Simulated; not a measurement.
Yb3+, 67 electrons, occupied as [Xe] 4f13 (the NIST ground configuration).

Calculated with a radial shooting solver on a logarithmic mesh with Libxc functionals: Dirac Kohn-Sham, PBE, spin-unpolarised, spherical densities, finite nucleus; open shells fill j = l - 1/2 first; Fermi nuclear charge, rms radius 5.3108 fm.

Energy parts (eV):
| part | energy |
|---|---|
| total | -382936.09 |
| kinetic | 425306.93 |
| electron-nucleus | -948642.21 |
| Hartree | 148387.95 |
| exchange-correlation | -7988.75 |

Orbitals (lengths in bohr, moments of r in powers of bohr; r(max) is where P^2 peaks; r(90%) holds 90 % of the orbital's charge):
| orbital | occ. | eigenvalue (eV) | r(90%) | r(max) | <r^2> | small-component weight |
|---|---|---|---|---|---|---|
| 1s1/2 | 2 | -61183.33 | 0.0357 | 0.01237 | 0.0005300 | 6.90e-02 |
| 2s1/2 | 2 | -10388.17 | 0.129 | 0.07077 | 0.008153 | 1.55e-02 |
| 2p1/2 | 2 | -9911.143 | 0.114 | 0.05296 | 0.005860 | 1.55e-02 |
| 2p3/2 | 4 | -8864.186 | 0.124 | 0.05938 | 0.007072 | 1.42e-02 |
| 3s1/2 | 2 | -2368.021 | 0.318 | 0.1997 | 0.05360 | 5.03e-03 |
| 3p1/2 | 2 | -2157.235 | 0.310 | 0.1875 | 0.04945 | 4.97e-03 |
| 3p3/2 | 4 | -1935.035 | 0.329 | 0.2008 | 0.05620 | 4.58e-03 |
| 3d3/2 | 4 | -1575.861 | 0.301 | 0.1581 | 0.04402 | 4.47e-03 |
| 3d5/2 | 6 | -1527.320 | 0.307 | 0.1618 | 0.04588 | 4.36e-03 |
| 4s1/2 | 2 | -493.1748 | 0.701 | 0.4555 | 0.2686 | 1.63e-03 |
| 4p1/2 | 2 | -407.8054 | 0.721 | 0.4568 | 0.2794 | 1.54e-03 |
| 4p3/2 | 4 | -357.4063 | 0.768 | 0.4851 | 0.3167 | 1.40e-03 |
| 4d3/2 | 4 | -216.8811 | 0.830 | 0.4857 | 0.3542 | 1.21e-03 |
| 4d5/2 | 6 | -207.6841 | 0.847 | 0.4948 | 0.3688 | 1.17e-03 |
| 4f5/2 | 6 | -36.6838 | 1.24 | 0.4779 | 0.6874 | 7.43e-04 |
| 4f7/2 | 7 | -35.2873 | 1.27 | 0.4832 | 0.7162 | 7.25e-04 |
| 5s1/2 | 2 | -85.5833 | 1.71 | 1.063 | 1.585 | 3.37e-04 |
| 5p1/2 | 2 | -61.8117 | 1.93 | 1.153 | 1.979 | 2.70e-04 |
| 5p3/2 | 4 | -55.1591 | 2.08 | 1.238 | 2.289 | 2.35e-04 |
| 5d3/2 | 0 | -25.3777 | 3.09 | 1.648 | 4.752 | 1.12e-04 |
| 5d5/2 | 0 | -24.8112 | 3.15 | 1.687 | 4.958 | 1.07e-04 |
| 6s1/2 | 0 | -24.2254 | 4.10 | 2.661 | 9.300 | 6.59e-05 |
| 6p1/2 | 0 | -18.7895 | 4.75 | 3.061 | 12.40 | 5.21e-05 |
| 6p3/2 | 0 | -17.7008 | 4.99 | 3.236 | 13.74 | 4.86e-05 |

The highest occupied level is 4f7/2 at -35.287 eV. For comparison, the ionisation energy in NIST's Atomic Spectra Database is 43.61 eV (semi-empirical). In exact Kohn-Sham theory the highest level is minus the ionisation energy, but local and semilocal functionals leave it too shallow, through self-interaction and a potential that decays too fast; potentials with the right tail come closer. The density falls to 0.001 e/bohr^3 at r = 3.09 bohr. The electron density at the nucleus is 1.027e+06 e/bohr^3.

Beside tabulated values, note that spin-unpolarised runs miss the spin-polarisation part of the exchange energy of open shells.

Run time: the run behind this took 0.24 s (wall time) on one thread (processor not recorded).
